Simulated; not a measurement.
Correlation energies from several functionals, in hartree. Species: As [Ar] 3d10 4s2 4p3; S+ [Ne] 3s2 3p3; Ne3+ [He] 2s2 2p3. All-electron calculation, non-relativistic Kohn-Sham, LDA (Slater exchange, Perdew-Wang correlation), spin-polarised, spherical densities, point nucleus. Program: a radial shooting solver on a logarithmic mesh with Libxc functionals. Every spin shell is full or empty, so the densities are truly spherical. Functionals are evaluated on that one density, not self-consistently.

functional       As        S+      Ne3+
PW92        -2.9269   -1.1564  -0.50977
VWN5        -2.9410   -1.1624  -0.51271
PZ          -2.9213   -1.1509  -0.50084
Wigner      -1.6714  -0.69842  -0.28113
Chachiyo    -2.8819   -1.1330  -0.49307
PBE         -1.5570  -0.54021  -0.19873
PBEsol      -1.7842  -0.63490  -0.24085
P86         -1.7715  -0.61394  -0.22179
PW91        -1.6908  -0.59531  -0.22488
OP (B88)    -1.4966  -0.56334  -0.22958
TPSS        -1.5596  -0.54596  -0.20420
SCAN        -1.5698  -0.53970  -0.20114
r2SCAN      -1.5811  -0.54479  -0.20260
B95         -1.8586  -0.62913  -0.23371
Tao-Mo      -1.4850  -0.49397  -0.17219

Timing: 3 timed runs behind this took 0.14 to 0.27 s of wall time each, on one thread (processor not recorded).
